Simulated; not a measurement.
Reactions of H3MoNO3 (`[NH2][Mo](=[O])(=[O])[OH]`).

Isolated molecules relaxed with PBE0-D4/def2-TZVP; ΔE leaves out vibrations. CCSD(T)/CBS is the MP2 limit (def2-TZVPP, def2-QZVPP) plus CCSD(T) − MP2 in def2-TZVPP, frozen cores. This one scheme is used for every species. DFT in def2-TZVPP. def2 core potentials past Kr. For As, Mo, W, Y outer-core shells are correlated without core-valence functions, which leaves a few kJ/mol of doubt a bond. Scalar relativity is left out up to krypton. Each species was taken in one conformer, which may not be the lowest.

| reaction | CCSD/CBS(def2) (eV) | r2SCAN-D4 (eV) | CCSD(T)/CBS(def2) (eV) |
| --- | --- | --- | --- |
| `[NH2][Mo](=[O])(=[O])[OH]` + `[F][Y]([Cl])[Cl]` → `[NH2][Mo](=[O])(=[O])[F]` + `[OH][Y]([Cl])[Cl]` | 0.15 | 0.15 | 0.16 |
| `[NH2][Mo](=[O])(=[O])[OH]` + H–F → `[NH2][Mo](=[O])(=[O])[F]` + H₂O | -0.32 | -0.39 | -0.31 |
| `[NH2][Mo](=[O])(=[O])[OH]` + `SBCl` → `[O]=[Mo](=[O])([OH])[Cl]` + `NBS` | -0.93 | -0.95 | -0.94 |
| `[NH2][Mo](=[O])(=[O])[OH]` + H–F → `[O]=[Mo](=[O])([OH])[F]` + NH₃ | -0.50 | -0.66 | -0.49 |
| `[NH2][Mo](=[O])(=[O])[OH]` + `CSB(C)C` → `[CH3][Mo]([NH2])(=[O])=[O]` + `CSB(C)O` | -0.27 | -0.13 | -0.25 |
| `[NH2][Mo](=[O])(=[O])[OH]` + H₂O → `[O]=[Mo](=[O])([OH])[OH]` + NH₃ | -0.24 | -0.34 | -0.24 |
| `[NH2][Mo](=[O])(=[O])[OH]` + `C[AsH][SiH3]` → `[CH3][Mo](=[O])(=[O])[OH]` + `N[AsH][SiH3]` | 0.84 | 0.93 | 0.86 |
| `[NH2][Mo](=[O])(=[O])[OH]` + `[CH3][W]([NH2])(=[O])=[O]` → `[NH2][Mo]([NH2])(=[O])=[O]` + `[CH3][W](=[O])(=[O])[OH]` | 0.06 | 0.07 | 0.07 |
| `[NH2][Mo](=[O])(=[O])[OH]` + `OCOCO` → `[O]=[Mo](=[O])([OH])[OH]` + `NCOCO` | -0.19 | -0.21 | -0.18 |
| `[NH2][Mo](=[O])(=[O])[OH]` + CH₄ → `[CH3][Mo]([NH2])(=[O])=[O]` + H₂O | 0.94 | 1.17 | 0.96 |

Largest T1 diagnostic: 0.025, for `[O]=[Mo](=[O])([OH])[OH]`.

Wall times of runs on species here (2 to 14 atoms): PBE0-D4/def2-TZVPP single point (24 runs), 0.15 to 4 s each on 2 to 4 threads; CCSD(T)/def2-QZVPP single point (5 runs), 0.75 s to 5.5 min each on 2 threads; PBE0-D4/def2-TZVP relaxation (24 runs), 0.76 to 84 s each on 2 to 4 threads; CCSD(T)/def2-TZVPP single point (24 runs), 0.25 s to 4 min each on 2 to 4 threads. They ran on various AMD EPYC, Arm Neoverse and Intel Xeon processors (where recorded). Some hosts were shared with other jobs. The program was a development build.
